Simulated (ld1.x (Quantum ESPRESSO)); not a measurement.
# Building the PAW potential for gold (BP86, scalar-relativistic).

ld1.x (Quantum ESPRESSO) 7.5 was run on this input:

```
&input
   title='Au', zed=79., rel=1, dft='BP', iswitch=3,
   config='[Xe] 4f14 5d10 5f-2 6s1 6p0',
   nld=4, rlderiv=2.75, eminld=-10.0, emaxld=5.0, deld=0.04
 /
 &inputp
   pseudotype=3, lpaw=.true., tm=.true., lloc=-1, rcloc=1.20,
   nlcc=.true., new_core_ps=.true., rcore=0.95,
   which_augfun='BESSEL', rmatch_augfun=1.00,
   file_pseudopw='Au.UPF', file_wfcaegen='ae.wfc', file_wfcncgen='nc.wfc', file_beta='beta', file_chi='chi', file_wfcusgen='us.wfc'
 /
8
5S  1  0   2.00   0.00  1.20  1.30  0.0
6S  2  0   1.00   0.00  1.20  1.30  0.0
5P  2  1   6.00   0.00  1.40  1.65  0.0
6P  3  1   0.00   0.00  1.40  1.65  0.0
5D  3  2  10.00   0.00  1.95  2.55  0.0
5D  3  2   0.00   0.05  1.95  2.55  0.0
5F  4  3  -2.00   0.05  1.95  2.55  0.0
5F  4  3  -2.00   1.40  1.95  2.55  0.0
 &test
   configts(1)='5s2 5p6 5d10 6s1 6p0'
 /
```

Command:

```bash
ld1.x < Au.in > Au.out
```

The program printed (shortened: banner, matrices, multipoles, cross overlaps and the repeated all-electron block are left out):

```
Program LD1 v.7.5
     --------------------------- All-electron run ----------------------------

     Au
     scalar relativistic calculation

     atomic number is 79.00
     dft =BP   lsd =0 sic =0 latt =0  beta=0.20 tr2=1.0E-14
     Exchange-correlation= BP
                           (   1   1   1   1   0   0   0)
     mesh =1279 r(mesh) = 100.03820 a.u. xmin = -7.00 dx = 0.01250
     1 Ry =  13.60569312 eV, c = 137.03599908

     n l     nl                  e(Ry)          e(Ha)          e(eV)
     1 0     1S 1( 2.00)     -5938.5700     -2969.2850    -80798.3611
     2 0     2S 1( 2.00)     -1047.7633      -523.8816    -14255.5453
     2 1     2P 1( 6.00)      -905.6663      -452.8332    -12322.2181
     3 0     3S 1( 2.00)      -247.3131      -123.6566     -3364.8662
     3 1     3P 1( 6.00)      -206.1045      -103.0522     -2804.1941
     4 0     4S 1( 2.00)       -53.6861       -26.8430      -730.4364
     4 1     4P 1( 6.00)       -40.1765       -20.0882      -546.6290
     3 2     3D 1(10.00)      -162.1152       -81.0576     -2205.6901
     5 0     5S 1( 2.00)        -7.9805        -3.9903      -108.5804
     5 1     5P 1( 6.00)        -4.4058        -2.2029       -59.9434
     4 2     4D 1(10.00)       -23.9668       -11.9834      -326.0843
     4 3     4F 1(14.00)        -5.9773        -2.9887       -81.3256
     5 2     5D 1(10.00)        -0.5154        -0.2577        -7.0122
     6 0     6S 1( 1.00)        -0.4367        -0.2184        -5.9423
     6 1     6P 1( 0.00)        -0.0586        -0.0293        -0.7975

     final scf error:  9.3E-15 reached in  38 iterations

     Etot =  -38028.156460 Ry,  -19014.078230 Ha, -517399.426824 eV

     Ekin =   42560.782920 Ry,   21280.391460 Ha,  579068.951480 eV
     Encl =  -94633.017334 Ry,  -47316.508667 Ha,-1287547.793150 eV
     Eh   =   14773.043541 Ry,    7386.521770 Ha,  200997.496911 eV
     Exc  =    -728.965586 Ry,    -364.482793 Ha,   -9918.082065 eV

     normalization and overlap integrals

     s(1S/1S) =  1.000000  <r> =   0.0169  <r2> =    0.0004  r(max) =   0.0104
     s(2S/2S) =  1.000000  <r> =   0.0711  <r2> =    0.0060  r(max) =   0.0604
     s(2P/2P) =  1.000000  <r> =   0.0642  <r2> =    0.0050  r(max) =   0.0501
     s(3S/3S) =  1.000000  <r> =   0.1838  <r2> =    0.0386  r(max) =   0.1704
     s(3P/3P) =  1.000000  <r> =   0.1851  <r2> =    0.0397  r(max) =   0.1683
     s(4S/4S) =  1.000000  <r> =   0.4070  <r2> =    0.1869  r(max) =   0.3841
     s(4P/4P) =  1.000000  <r> =   0.4335  <r2> =    0.2136  r(max) =   0.4038
     s(3D/3D) =  1.000000  <r> =   0.1677  <r2> =    0.0329  r(max) =   0.1378
     s(5S/5S) =  1.000000  <r> =   0.9266  <r2> =    0.9635  r(max) =   0.8441
     s(5P/5P) =  1.000000  <r> =   1.0727  <r2> =    1.3030  r(max) =   0.9565
     s(4D/4D) =  1.000000  <r> =   0.4584  <r2> =    0.2428  r(max) =   0.4088
     s(4F/4F) =  1.000000  <r> =   0.4986  <r2> =    0.3015  r(max) =   0.3746
     s(5D/5D) =  1.000000  <r> =   1.6206  <r2> =    3.1877  r(max) =   1.2129
     s(6S/6S) =  1.000000  <r> =   2.8435  <r2> =    9.3185  r(max) =   2.3234
     s(6P/6P) =  1.000000  <r> =   4.9849  <r2> =   30.6668  r(max) =   3.5539

     ------------------------ End of All-electron run ------------------------

     --------------------- Generating PAW atomic setup --------------------

      Generating local potential from pseudized AE potential:
      Matching radius rcloc =   1.2000

      Local pseudo, rcloc= 1.198 Estimated cut-off energy=    17.70 Ry

      Computing core charge for nlcc:

       r > 0.96 : true rho core
      Core charge pseudized with two Bessel functions
      Integrated core pseudo-charge :  14.37
      Wfc-us  5S rcutus= 1.291  Estimated cut-off energy=    32.05 Ry
      Wfc-us  6S rcutus= 1.291  Estimated cut-off energy=    60.47 Ry
      Wfc-us  5P rcutus= 1.658  Estimated cut-off energy=    31.15 Ry
      Wfc-us  6P rcutus= 1.658  Estimated cut-off energy=    56.86 Ry
      Wfc-us  5D rcutus= 2.536  Estimated cut-off energy=    18.49 Ry
      Wfc-us  5D rcutus= 2.536  Estimated cut-off energy=    29.45 Ry
      Wfc-us  5F rcutus= 2.536  Estimated cut-off energy=    21.65 Ry
      Wfc-us  5F rcutus= 2.536  Estimated cut-off energy=    22.95 Ry

     Required augmentation: BESSEL   radius:    1.000000
     Suggested rho cutoff for augmentation: 152.89 Ry

     Estimated PAW energy = -966.821354 Ryd

     ------------------- End of pseudopotential generation -------------------

     Computing logarithmic derivative in   2.75061
     Computing logarithmic derivative in   2.75061
     Computing the partial wave expansion
     R is outside the sphere for l=    0 j= 0.00
     R is outside the sphere for l=    0 j= 0.00
     R is outside the sphere for l=    1 j= 0.00
     R is outside the sphere for l=    1 j= 0.00
     R is outside the sphere for l=    2 j= 0.00
     R is outside the sphere for l=    2 j= 0.00
     R is outside the sphere for l=    3 j= 0.00
     R is outside the sphere for l=    3 j= 0.00

     ---------------------- Testing the pseudopotential ----------------------

     Au
     scalar relativistic calculation

     atomic number is 79.00   valence charge is 19.00
     dft = SLA  PZ   B88  P86   lsd =0 sic =0 latt =0  beta=0.20 tr2=1.0E-14
     mesh =1279 r(mesh) = 100.03820 xmin = -7.00 dx = 0.01250

     n l     nl             e AE (Ry)        e PS (Ry)    De AE-PS (Ry)
     1 0     5S   1( 2.00)       -7.98051       -7.98048       -0.00003
     2 1     5P   1( 6.00)       -4.40576       -4.40573       -0.00002
     3 2     5D   1(10.00)       -0.51539       -0.51539       -0.00000
     2 0     6S   1( 1.00)       -0.43675       -0.43674       -0.00001
     3 1     6P   1( 0.00)       -0.05862       -0.05862        0.00000

     eps = 9.5E-15  iter = 14

     Etot =  -38028.156460 Ry,  -19014.078230 Ha, -517399.426824 eV
     Etotps =  -966.821306 Ry,    -483.410653 Ha,  -13154.273999 eV

     Ekin =     461.001697 Ry,     230.500849 Ha,    6272.247621 eV
     Encl =    -932.467109 Ry,    -466.233555 Ha,  -12686.861336 eV
     Ehrt =     233.610079 Ry,     116.805039 Ha,    3178.427041 eV
     Ecxc =    -728.965973 Ry,    -364.482986 Ha,   -9918.087325 eV
     (Ecc =     -42.964422 Ry,     -21.482211 Ha,    -584.560740 eV)

     ---------------------- End of pseudopotential test ----------------------
```

The ghost test of this file was not conclusive. Its overlap operator is not positive definite in a basis up to 400 Ry (lowest eigenvalue p -0.05, d -0.51), so the file is unfit for use: the generalised eigenproblem breaks down once the basis is large enough, and its test numbers describe a broken file.

Generation and configuration tests took about 1.6 s on one core of a shared server CPU.

Transferability test of the new file with ld1.x, input:

```
&input
   title='Au', zed=79., rel=1, dft='BP', iswitch=2,
   config='[Xe] 4f14 5d10 5f-2 6s1 6p0'
 /
 &test
   file_pseudo='Au.UPF', nconf=8,
   configts(1)='5s2 5p6 5d10 6s1 6p0',
   configts(2)='5s2 5p6 5d10 6s0 6p0',
   configts(3)='5s2 5p6 5d9 6s0 6p0',
   configts(4)='5s2 5p6 5d8 6s0 6p0',
   configts(5)='5s2 5p6 5d9 6s1 6p1',
   configts(6)='5s2 5p6 5d9 6s1 6p0',
   configts(7)='5s1 5p6 5d10 6s1 6p0',
   configts(8)='5s2 5p6 5d7 6s0 6p0'
 /
```

```bash
ld1.x < Au.test.in > Au.test.out
```

Pseudopotential blocks of its output, shortened (energy terms left out):

```
     ---------------------- Testing the pseudopotential ----------------------

     n l     nl             e AE (Ry)        e PS (Ry)    De AE-PS (Ry)
     1 0     5S   1( 2.00)       -7.98051       -7.98048       -0.00003
     2 1     5P   1( 6.00)       -4.40576       -4.40573       -0.00002
     3 2     5D   1(10.00)       -0.51539       -0.51539       -0.00000
     2 0     6S   1( 1.00)       -0.43675       -0.43674       -0.00001
     3 1     6P   1( 0.00)       -0.05862       -0.05862        0.00000

     eps = 5.4E-15  iter = 41

     Etot =  -38028.156460 Ry,  -19014.078230 Ha, -517399.426823 eV
     Etotps =  -966.821308 Ry,    -483.410654 Ha,  -13154.274019 eV

     ---------------------- End of pseudopotential test ----------------------

          ---------------------- Testing the pseudopotential ----------------------

     n l     nl             e AE (Ry)        e PS (Ry)    De AE-PS (Ry)
     1 0     5S   1( 2.00)       -8.60465       -8.60368       -0.00098
     2 1     5P   1( 6.00)       -5.03377       -5.03322       -0.00055
     3 2     5D   1(10.00)       -1.13595       -1.13467       -0.00128
     2 0     6S   1( 0.00)       -0.98111       -0.98136        0.00025
     3 1     6P   1( 0.00)       -0.48970       -0.48995        0.00025

     eps = 7.0E-15  iter = 17

     Etot =  -38027.452533 Ry,  -19013.726266 Ha, -517389.849409 eV
     Etotps =  -966.116976 Ry,    -483.058488 Ha,  -13144.691102 eV
     dEtot_ae =       0.703927 Ry
     dEtot_ps =       0.704331 Ry,   Delta E=      -0.000404 Ry

     ---------------------- End of pseudopotential test ----------------------
```

The test run then stopped with an error in new_paw_hamiltonian: “negative rho”.
